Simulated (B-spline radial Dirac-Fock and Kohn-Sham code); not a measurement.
# Elastic scattering of 131 eV electrons by the free einsteinium atom

Model: relativistic (Dirac) partial waves in the static field of the Dirac-Fock atom with Furness-McCarthy exchange, without polarisation or absorption potentials. Program: a B-spline atomic structure program. Below a few hundred eV the neglected polarisation potential matters, most of all at small angles.

Input of the calculation (task.json; shells as n, l, electrons):

```json
{"items": [{
  "Z": 99,
  "q": 0,
  "cfg": [[1, 0, 2], [2, 0, 2], [2, 1, 6], [3, 0, 2], [3, 1, 6], [3, 2, 10], [4, 0, 2], [4, 1, 6], [4, 2, 10], [4, 3, 14], [5, 0, 2], [5, 1, 6], [5, 2, 10], [5, 3, 11], [6, 0, 2], [6, 1, 6], [7, 0, 2]],
  "A": 252,
  "rrms": 5.8505,
  "do": "elastic",
  "energies": [[131.0, 0]],
  "theta": [5, 10, 15, 20, 25, 30, 35, 40, 45, 50, 55, 60, 65, 70, 75, 80, 85, 90, 95, 100, 105, 110, 115, 120, 125, 130, 135, 140, 145, 150, 155, 160, 165, 170, 175]
}]}
```

Command: `python xray2_run.py task.json out`

| θ (°) | dσ/dΩ (a₀²/sr) | Sherman function |
| --- | --- | --- |
| 5 | 109 | 0.002 |
| 10 | 53.3 | 0.004 |
| 15 | 19.3 | -0.001 |
| 20 | 5.66 | -0.038 |
| 25 | 1.35 | -0.200 |
| 30 | 0.584 | -0.313 |
| 35 | 1.05 | -0.015 |
| 40 | 1.66 | 0.099 |
| 45 | 1.92 | 0.160 |
| 50 | 1.69 | 0.221 |
| 55 | 1.13 | 0.314 |
| 60 | 0.528 | 0.496 |
| 65 | 0.151 | 0.808 |
| 70 | 0.134 | -0.251 |
| 75 | 0.441 | -0.394 |
| 80 | 0.888 | -0.309 |
| 85 | 1.25 | -0.261 |
| 90 | 1.36 | -0.239 |
| 95 | 1.19 | -0.236 |
| 100 | 0.853 | -0.240 |
| 105 | 0.532 | -0.211 |
| 110 | 0.398 | -0.043 |
| 115 | 0.506 | 0.135 |
| 120 | 0.777 | 0.171 |
| 125 | 1.03 | 0.165 |
| 130 | 1.09 | 0.162 |
| 135 | 0.871 | 0.175 |
| 140 | 0.468 | 0.217 |
| 145 | 0.120 | 0.283 |
| 150 | 0.130 | -0.288 |
| 155 | 0.727 | -0.136 |
| 160 | 1.95 | -0.070 |
| 165 | 3.61 | -0.040 |
| 170 | 5.30 | -0.023 |
| 175 | 6.56 | -0.010 |

The total elastic cross section is 26.1 a₀², the first transport cross section 12.3 a₀² and the second, weighted with (3/2) sin²θ, 11.2 a₀². The mean deflection is ⟨1 − cos θ⟩ = 0.472, and 23 % of the collisions scatter beyond 90°.

On this grid of angles the cross section has minima near 30°, 70°, 110°, 145°, from interference among the few low partial waves with large phase shifts.

Phase shifts modulo π (rad) for κ = −1 to −5: -0.251, 0.244, 0.567, 0.282, -1.369.
